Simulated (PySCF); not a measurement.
**Ionisation energy of Ra⁸⁶⁺ by level of theory**

Ra⁸⁶⁺ 1s2 (1S) → Ra⁸⁷⁺ 1s1 (2S), as a difference of total energies. Computed with PySCF 2.14 in an even-tempered Gaussian basis (16 s from 310 bohr⁻², ratio 2.2; 7 p from 460 bohr⁻², ratio 2.4; 4 d from 1400 bohr⁻², ratio 2.4; 3 f from 2100 bohr⁻², ratio 2.4; 3 g from 3100 bohr⁻², ratio 2.4), with the spin-free X2C one-electron Hamiltonian (Gaussian nucleus). Correlated levels: nothing frozen; virtual orbitals above 40 to 60 times the deepest correlated orbital energy dropped. The calculations carry no spin-orbit coupling.

```json
{"method": "UHF", "ionisation energy (eV)": "117204.6", "difference from reference (eV)": "+351.1"}
{"method": "LDA", "ionisation energy (eV)": "117092.0", "difference from reference (eV)": "+238.5"}
{"method": "PBE", "ionisation energy (eV)": "117226.0", "difference from reference (eV)": "+372.5"}
{"method": "PBE0", "ionisation energy (eV)": "117220.8", "difference from reference (eV)": "+367.3"}
{"method": "r2SCAN", "ionisation energy (eV)": "117225.7", "difference from reference (eV)": "+372.2"}
{"method": "TPSS", "ionisation energy (eV)": "117227.6", "difference from reference (eV)": "+374.1"}
{"method": "TPSSh", "ionisation energy (eV)": "117225.4", "difference from reference (eV)": "+371.9"}
{"method": "MP2 (all electrons)", "ionisation energy (eV)": "117207.1", "difference from reference (eV)": "+353.6"}
{"method": "SCS-MP2 (all electrons)", "ionisation energy (eV)": "117207.6", "difference from reference (eV)": "+354.1"}
```

Reference: 116853.5 ± 0.5 eV (theoretical estimate listed by NIST; NIST Atomic Spectra Database, ionization energies).

For this ion Breit and QED terms and the two-electron picture change, all absent here, outweigh the differences among the correlated methods.
